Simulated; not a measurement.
Zero-point energy: PBE against CCSD(T) for 12 period-4 main-group species (kcal/mol; each level at its own relaxed geometries; where no basis is named, def2-TZVP; correlated levels with the program's default frozen cores; DFT functionals carry a dispersion term only where D3 is named; B3LYP without a tag has the VWN-RPA local term).

```
species                                       quantity    PBE
--------------------------  --------------------------  -----
GeH4, singlet               harmonic zero-point energy  17.98
arsine, singlet             harmonic zero-point energy  13.25
[GaH2]+, singlet            harmonic zero-point energy   7.80
GeHF, singlet               harmonic zero-point energy   4.50
[SeH3]+, singlet            harmonic zero-point energy  14.16
[GeH3]+, singlet            harmonic zero-point energy  12.74
GaH3, singlet               harmonic zero-point energy  11.33
[GaHF]+, singlet            harmonic zero-point energy   5.43
hydrogen selenide, singlet  harmonic zero-point energy   8.24
AsH5, singlet               harmonic zero-point energy  22.55
[AsH4]+, singlet            harmonic zero-point energy  19.58
GeH2, singlet               harmonic zero-point energy   6.59
```

### Question
Predict the sign and size of the difference between PBE and CCSD(T) for these rows.

### Answer
Over these rows PBE lies above CCSD(T) in 0 and below it in 12. Mean signed difference -0.60 kcal/mol (median -0.53), mean absolute 0.60 kcal/mol. Range: -1.60 (AsH5, singlet) to -0.19 ([GaHF]+, singlet); the mean absolute value is 4.8 % of the mean CCSD(T) value.

```tsv
species	quantity	PBE	B3LYP/6-31G*	CCSD(T)	PBE − CCSD(T)
GeH4, singlet	harmonic zero-point energy	17.98	18.33	18.78	-0.79
arsine, singlet	harmonic zero-point energy	13.25	13.70	13.93	-0.69
[GaH2]+, singlet	harmonic zero-point energy	7.80	7.73	8.02	-0.22
GeHF, singlet	harmonic zero-point energy	4.50	4.64	4.84	-0.34
[SeH3]+, singlet	harmonic zero-point energy	14.16	14.87	14.83	-0.67
[GeH3]+, singlet	harmonic zero-point energy	12.74	12.97	13.33	-0.59
GaH3, singlet	harmonic zero-point energy	11.33	11.47	11.81	-0.48
[GaHF]+, singlet	harmonic zero-point energy	5.43	5.45	5.62	-0.19
hydrogen selenide, singlet	harmonic zero-point energy	8.24	8.46	8.59	-0.34
AsH5, singlet	harmonic zero-point energy	22.55	23.50	24.15	-1.60
[AsH4]+, singlet	harmonic zero-point energy	19.58	20.25	20.51	-0.93
GeH2, singlet	harmonic zero-point energy	6.59	6.72	6.98	-0.39
```

CCSD(T) is a level with limits of its own, so these are differences from it and not errors. Atoms up to krypton are treated without relativity. How the rows were picked: each rests on the lowest structure that CCSD(T) found for a species, here main-group singlets alone, and only if it has the bonds drawn (isomer and cluster sets apart). 12 such values of this class stand on points that pass the checks (modes over 15 cm⁻¹, clear bonding, no singlet with degenerate open orbitals and, where defined, T1 under 0.022 for singlets or 0.03 for open shells and <S²> within 0.1 of the pure value); d metals and atoms beyond krypton are not taken. For 12 of them PBE reaches like points (same bonds, angles within 12°, torsions within 30°, angle sums at three-coordinate atoms within 8°) that pass too. All of them are shown. Differences are taken before rounding.

GeHF, singlet, GeH2, singlet: The log notes that the restricted HF determinant, a minimum among restricted ones, is lowered by spin polarisation, as is common in HF with low-lying triplets, stretched bonds or diradicals.
